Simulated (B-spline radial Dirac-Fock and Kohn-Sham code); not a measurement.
Method: one-electron (LDA, Dirac) transition rates at Dirac-Fock energies. Computed with a B-spline atomic structure program. Free neutral atoms.

Problem. Order these holes by natural width, smallest first.
A. Pb K (1s)
B. Ti L2 (2p1/2)
C. C K (1s)
D. Tc K (1s)
E. Ac L2 (2p1/2)

Solution. C (0.0663 eV), B (0.259 eV), D (4.80 eV), E (7.50 eV), A (58.6 eV).
